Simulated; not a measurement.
## Nudged elastic band run: C₂H₆BrNSi

input.yaml

```yaml
crystal:
  periodic: [false, false, false]
  atoms:
    - { symbol: "N", position_ang: [0.52205, 1.764675, 0.560283] }
    - { symbol: C, position_ang: [0.249222, 0.732603, 1.253274] }
    - { symbol: Si, position_ang: [-0.619409, -0.69359, 0.349195] }
    - { symbol: C, position_ang: [-0.097175, -0.592562, -1.458017] }
    - { symbol: Br, position_ang: [1.766757, -1.119263, -1.635302] }
    - { symbol: H, position_ang: [0.973992, 2.49079, 1.129537] }
    - { symbol: H, position_ang: [0.483937, 0.656468, 2.335786] }
    - { symbol: H, position_ang: [-0.2648, -2.013378, 0.948626] }
    - { symbol: H, position_ang: [-2.101133, -0.498992, 0.458144] }
    - { symbol: H, position_ang: [-0.685545, -1.235524, -2.125833] }
    - { symbol: H, position_ang: [-0.162597, 0.451574, -1.795092] }
basis:
  gaussian: { orbitals: def2-SVP }
hamiltonian:
  xc: pbe0
  dispersion: d4
neb:
  order_check: false
  images: 7
  f_tol: 0.05
  max_iterations: 44
  final_atoms:
    - { symbol: "N", position_ang: [0.35174456, 1.92124419, 1.63642179] }
    - { symbol: C, position_ang: [0.65083407, 0.78886156, 1.13613839] }
    - { symbol: Si, position_ang: [-0.55141465, -0.41774297, 0.29761945] }
    - { symbol: C, position_ang: [-0.02616726, -0.72156332, -1.49410186] }
    - { symbol: Br, position_ang: [1.74777347, -1.52148662, -1.52351235] }
    - { symbol: H, position_ang: [-0.65519813, 2.10944014, 1.53768261] }
    - { symbol: H, position_ang: [1.71652636, 0.49407482, 1.19364377] }
    - { symbol: H, position_ang: [-0.59269774, -1.72964082, 1.0081776] }
    - { symbol: H, position_ang: [-1.90634254, 0.22264335, 0.3168377] }
    - { symbol: H, position_ang: [-0.70129921, -1.41424862, -2.01582119] }
    - { symbol: H, position_ang: [0.03154006, 0.21121928, -2.07248492] }
  initial_path:
    images:
      - { positions_ang: [[0.52205, 1.764675, 0.560283], [0.249222, 0.732603, 1.253274], [-0.619409, -0.69359, 0.349195], [-0.097175, -0.592562, -1.458017], [1.766757, -1.119263, -1.635302], [0.973992, 2.49079, 1.129537], [0.483937, 0.656468, 2.335786], [-0.2648, -2.013378, 0.948626], [-2.101133, -0.498992, 0.458144], [-0.685545, -1.235524, -2.125833], [-0.162597, 0.451574, -1.795092]] }
      - { positions_ang: [[0.48602832, 1.84367731, 0.57832426], [0.28887049, 0.77809272, 1.20625951], [-0.61165616, -0.63678562, 0.32228171], [-0.07936699, -0.6164552, -1.47269291], [1.75860996, -1.17992137, -1.64431573], [0.79722564, 2.34739333, 1.34418308], [0.63117548, 0.65773038, 2.23481181], [-0.27421258, -1.9394379, 0.96219917], [-2.07908634, -0.42123579, 0.44311144], [-0.69367074, -1.28716045, -2.09095616], [-0.15861809, 0.3969036, -1.86260518]] }
      - { positions_ang: [[0.45000664, 1.92267961, 0.59636552], [0.32851898, 0.82358244, 1.15924502], [-0.60390332, -0.57998125, 0.29536842], [-0.06155897, -0.64034841, -1.48736881], [1.75046293, -1.24057975, -1.65332945], [0.62045929, 2.20399667, 1.55882915], [0.77841396, 0.65899277, 2.13383762], [-0.28362515, -1.86549781, 0.97577234], [-2.05703968, -0.34347958, 0.42807888], [-0.70179649, -1.33879689, -2.05607932], [-0.15463918, 0.34223319, -1.93011836]] }
      - { positions_ang: [[0.41398496, 2.00168192, 0.61440678], [0.36816746, 0.86907216, 1.11223052], [-0.59615048, -0.52317687, 0.26845514], [-0.04375096, -0.66424161, -1.50204472], [1.74231589, -1.30123812, -1.66234318], [0.44369293, 2.0606, 1.77347523], [0.92565244, 0.66025515, 2.03286343], [-0.29303773, -1.79155771, 0.98934551], [-2.03499302, -0.26572337, 0.41304631], [-0.70992223, -1.39043334, -2.02120247], [-0.15066026, 0.28756279, -1.99763155]] }
      - { positions_ang: [[0.37796328, 2.08068422, 0.63244804], [0.40781595, 0.91456188, 1.06521603], [-0.58839764, -0.46637249, 0.24154185], [-0.02594294, -0.68813481, -1.51672063], [1.73416886, -1.3618965, -1.6713569], [0.26692658, 1.91720333, 1.9881213], [1.07289091, 0.66151753, 1.93188924], [-0.30245031, -1.71761762, 1.00291868], [-2.01294636, -0.18796715, 0.39801375], [-0.71804798, -1.44206978, -1.98632563], [-0.14668135, 0.23289239, -2.06514473]] }
      - { positions_ang: [[0.3714086, 2.04082421, 0.88344148], [0.46857048, 0.8831368, 1.08294662], [-0.57915189, -0.45421511, 0.25556125], [-0.02599902, -0.69649194, -1.51106593], [1.73757001, -1.40179403, -1.63439577], [0.0363954, 1.96526253, 1.87551163], [1.23379978, 0.61965685, 1.74732787], [-0.37501216, -1.72062342, 1.00423341], [-1.98629541, -0.08531453, 0.37771974], [-0.71386079, -1.43511449, -1.99369952], [-0.102126, 0.22747411, -2.06697978]] }
      - { positions_ang: [[0.36485392, 2.0009642, 1.13443492], [0.52932501, 0.85171172, 1.10067721], [-0.56990614, -0.44205773, 0.26958065], [-0.0260551, -0.70484907, -1.50541124], [1.74097116, -1.44169156, -1.59743463], [-0.19413578, 2.01332174, 1.76290196], [1.39470864, 0.57779618, 1.56276651], [-0.44757402, -1.72362922, 1.00554814], [-1.95964445, 0.0173381, 0.35742573], [-0.70967359, -1.4281592, -2.00107341], [-0.05757065, 0.22205583, -2.06881482]] }
      - { positions_ang: [[0.35829924, 1.9611042, 1.38542835], [0.59007954, 0.82028664, 1.1184078], [-0.5606604, -0.42990035, 0.28360005], [-0.02611118, -0.7132062, -1.49975655], [1.74437232, -1.48158909, -1.56047349], [-0.42466696, 2.06138094, 1.65029228], [1.5556175, 0.5359355, 1.37820514], [-0.52013588, -1.72663502, 1.00686287], [-1.93299349, 0.11999073, 0.33713171], [-0.7054864, -1.42120391, -2.0084473], [-0.01301529, 0.21663756, -2.07064987]] }
      - { positions_ang: [[0.35174456, 1.92124419, 1.63642179], [0.65083407, 0.78886156, 1.13613839], [-0.55141465, -0.41774297, 0.29761945], [-0.02616726, -0.72156332, -1.49410186], [1.74777347, -1.52148662, -1.52351235], [-0.65519813, 2.10944014, 1.53768261], [1.71652636, 0.49407482, 1.19364377], [-0.59269774, -1.72964082, 1.0081776], [-1.90634254, 0.22264335, 0.3168377], [-0.70129921, -1.41424862, -2.01582119], [0.03154006, 0.21121928, -2.07248492]] }
```

Command:

```bash
$ dft run input.yaml --threads 2 --pin off --max-ram 3072MiB --backend cpu --events-out ev --progress --plain --runs-dir out
```

Output, in part (warnings, iteration lines, the closing report on the highest movable image, with atoms numbered from 0):

```
NEB end point (image 0): max|allowed force component| = 1.677e-2 eV/Å (the criterion of neb.relax_end_points is 1.000e-2)
NEB end point (image 8): max|allowed force component| = 1.770e-2 eV/Å (the criterion of neb.relax_end_points is 1.000e-2)
NEB iter   1: max|band force component| = 1.312e1 eV/Å  barrier→ = 4.8703 eV  barrier← = 4.8274 eV  Δτ_max = 0.2000 Å  (240 SCF iters)
NEB iter   2: max|band force component| = 3.899e0 eV/Å  barrier→ = 2.7273 eV  barrier← = 2.6845 eV  Δτ_max = 0.2000 Å  (221 SCF iters)
NEB iter   3: max|band force component| = 3.322e0 eV/Å  barrier→ = 2.2280 eV  barrier← = 2.1851 eV  Δτ_max = 0.0997 Å  (228 SCF iters)
NEB iter   4: max|band force component| = 2.924e0 eV/Å  barrier→ = 1.8806 eV  barrier← = 1.8377 eV  Δτ_max = 0.0990 Å  (215 SCF iters)
NEB iter   5: max|band force component| = 2.531e0 eV/Å  barrier→ = 1.6806 eV  barrier← = 1.6377 eV  Δτ_max = 0.0987 Å  (219 SCF iters)
NEB iter   6: max|band force component| = 1.578e0 eV/Å  barrier→ = 1.5160 eV  barrier← = 1.4731 eV  Δτ_max = 0.1858 Å  (218 SCF iters)
NEB iter   7: max|band force component| = 1.321e0 eV/Å  barrier→ = 1.1095 eV  barrier← = 1.0666 eV  Δτ_max = 0.2000 Å  (217 SCF iters)
NEB iter   8: max|band force component| = 8.540e-1 eV/Å  barrier→ = 0.8861 eV  barrier← = 0.8432 eV  Δτ_max = 0.0642 Å  (221 SCF iters)
NEB iter   9: max|band force component| = 8.346e-1 eV/Å  barrier→ = 0.8696 eV  barrier← = 0.8268 eV  Δτ_max = 0.0512 Å  (214 SCF iters)
NEB iter  10: max|band force component| = 1.905e0 eV/Å  barrier→ = 0.8364 eV  barrier← = 0.7935 eV  CI = image 6  Δτ_max = 0.1927 Å  (204 SCF iters)
NEB iter  11: max|band force component| = 1.174e0 eV/Å  barrier→ = 1.2941 eV  barrier← = 1.2512 eV  CI = image 6  Δτ_max = 0.1338 Å  (216 SCF iters)
NEB iter  12: max|band force component| = 1.443e0 eV/Å  barrier→ = 1.3401 eV  barrier← = 1.2972 eV  CI = image 6  Δτ_max = 0.0660 Å  (209 SCF iters)
NEB iter  13: max|band force component| = 5.094e-1 eV/Å  barrier→ = 1.2852 eV  barrier← = 1.2423 eV  CI = image 6  Δτ_max = 0.0474 Å  (200 SCF iters)
NEB iter  14: max|band force component| = 1.824e-1 eV/Å  barrier→ = 1.2744 eV  barrier← = 1.2315 eV  CI = image 6  Δτ_max = 0.0167 Å  (203 SCF iters)
NEB iter  15: max|band force component| = 1.331e-1 eV/Å  barrier→ = 1.2727 eV  barrier← = 1.2298 eV  CI = image 6  Δτ_max = 0.0416 Å  (170 SCF iters)
NEB iter  16: max|band force component| = 7.861e-2 eV/Å  barrier→ = 1.2706 eV  barrier← = 1.2277 eV  CI = image 6  Δτ_max = 0.0196 Å  (180 SCF iters)
NEB iter  17: max|band force component| = 8.845e-2 eV/Å  barrier→ = 1.2704 eV  barrier← = 1.2275 eV  CI = image 6  Δτ_max = 0.0098 Å  (178 SCF iters)
NEB iter  18: max|band force component| = 7.778e-2 eV/Å  barrier→ = 1.2702 eV  barrier← = 1.2273 eV  CI = image 6  Δτ_max = 0.0196 Å  (156 SCF iters)
NEB iter  19: max|band force component| = 5.841e-2 eV/Å  barrier→ = 1.2697 eV  barrier← = 1.2268 eV  CI = image 6  Δτ_max = 0.0393 Å  (181 SCF iters)
NEB iter  20: max|band force component| = 4.409e-2 eV/Å  barrier→ = 1.2687 eV  barrier← = 1.2259 eV  CI = image 6  Δτ_max = 0.0393 Å  (196 SCF iters)
NEB iter  21: max|band force component| = 1.036e-1 eV/Å  barrier→ = 1.2679 eV  barrier← = 1.2250 eV  CI = image 6  Δτ_max = 0.0393 Å  (31 SCF iters)
NEB iter  22: max|band force component| = 1.223e-1 eV/Å  barrier→ = 1.2669 eV  barrier← = 1.2240 eV  CI = image 6  Δτ_max = 0.0786 Å  (203 SCF iters)
NEB iter  23: max|band force component| = 8.560e-2 eV/Å  barrier→ = 1.2654 eV  barrier← = 1.2226 eV  CI = image 6  Δτ_max = 0.0786 Å  (207 SCF iters)
NEB iter  24: max|band force component| = 2.027e-1 eV/Å  barrier→ = 1.2650 eV  barrier← = 1.2221 eV  CI = image 6  Δτ_max = 0.0393 Å  (202 SCF iters)
NEB iter  25: max|band force component| = 9.277e-2 eV/Å  barrier→ = 1.2625 eV  barrier← = 1.2196 eV  CI = image 6  Δτ_max = 0.0786 Å  (198 SCF iters)
NEB iter  26: max|band force component| = 8.371e-2 eV/Å  barrier→ = 1.2604 eV  barrier← = 1.2175 eV  CI = image 6  Δτ_max = 0.0393 Å  (202 SCF iters)
NEB iter  27: max|band force component| = 8.265e-2 eV/Å  barrier→ = 1.2590 eV  barrier← = 1.2161 eV  CI = image 6  Δτ_max = 0.0393 Å  (212 SCF iters)
NEB iter  28: max|band force component| = 8.029e-2 eV/Å  barrier→ = 1.2574 eV  barrier← = 1.2145 eV  CI = image 6  Δτ_max = 0.0393 Å  (210 SCF iters)
NEB iter  29: max|band force component| = 7.518e-2 eV/Å  barrier→ = 1.2558 eV  barrier← = 1.2129 eV  CI = image 6  Δτ_max = 0.0394 Å  (211 SCF iters)
NEB iter  30: max|band force component| = 7.402e-2 eV/Å  barrier→ = 1.2542 eV  barrier← = 1.2113 eV  CI = image 6  Δτ_max = 0.0196 Å  (210 SCF iters)
NEB iter  31: max|band force component| = 7.105e-2 eV/Å  barrier→ = 1.2533 eV  barrier← = 1.2104 eV  CI = image 6  Δτ_max = 0.0098 Å  (198 SCF iters)
NEB iter  32: max|band force component| = 6.500e-2 eV/Å  barrier→ = 1.2529 eV  barrier← = 1.2101 eV  CI = image 6  Δτ_max = 0.0196 Å  (178 SCF iters)
NEB iter  33: max|band force component| = 6.478e-2 eV/Å  barrier→ = 1.2521 eV  barrier← = 1.2092 eV  CI = image 6  Δτ_max = 0.0196 Å  (201 SCF iters)
NEB iter  34: max|band force component| = 5.875e-2 eV/Å  barrier→ = 1.2512 eV  barrier← = 1.2084 eV  CI = image 6  Δτ_max = 0.0196 Å  (186 SCF iters)
NEB iter  35: max|band force component| = 5.434e-2 eV/Å  barrier→ = 1.2504 eV  barrier← = 1.2075 eV  CI = image 6  Δτ_max = 0.0393 Å  (190 SCF iters)
NEB iter  36: max|band force component| = 4.665e-2 eV/Å  barrier→ = 1.2487 eV  barrier← = 1.2059 eV  CI = image 6  Δτ_max = 0.0000 Å  (388 SCF iters)
Total energy: -81554.50772859 eV, -2997.0728793949 hartree
Atom 0 at     0.249866     1.852817     1.232015 Å, force    -0.001422    -0.004184    -0.018808 eV/Å
Atom 1 at     0.532078     0.643848     1.256617 Å, force    -0.009347    -0.046984     0.001884 eV/Å
Atom 2 at    -0.581328    -0.636182     0.350501 Å, force     0.012556     0.016549    -0.010875 eV/Å
Atom 3 at    -0.086963    -0.639286    -1.478386 Å, force    -0.005255     0.003983     0.012177 eV/Å
Atom 4 at     1.785338    -1.154989    -1.643054 Å, force    -0.002934     0.003539    -0.001405 eV/Å
Atom 5 at     0.005024     2.816522     1.215680 Å, force     0.011513     0.000661    -0.005610 eV/Å
Atom 6 at     1.456627     0.263059     1.770219 Å, force    -0.006478     0.026261     0.014558 eV/Å
Atom 7 at    -0.439216    -2.029004     0.878182 Å, force     0.003180    -0.001505    -0.004357 eV/Å
Atom 8 at    -2.005761    -0.188651     0.444345 Å, force    -0.001792    -0.003864     0.006173 eV/Å
Atom 9 at    -0.669614    -1.347362    -2.083647 Å, force    -0.000034     0.002467     0.001168 eV/Å
Atom 10 at    -0.180752     0.362031    -1.921871 Å, force     0.000011     0.003078     0.005093 eV/Å
Dipole moment:    -0.292666     0.291664     0.026552 e Å
```

The forces met the threshold. The band force fell under the threshold earlier too, but the program's further tests of the path sent the band on. A vibrational analysis at the climbing image gives one clearly imaginary mode, 1160i cm⁻¹: a first-order saddle point.

Final band:

```
image  path coordinate (Å)  energy (kJ/mol)
    0                 0.00              0.0
    1                 0.39              0.4
    2                 0.77              1.1
    3                 1.16              1.6
    4                 1.55              4.8
    5                 1.94             48.3
    6                 2.32            120.5
    7                 3.23              5.6
    8                 4.14              4.1
```

Run time: 17 min on 2 threads of Arm Neoverse V1 (shared host), peak memory 0.34 GiB.
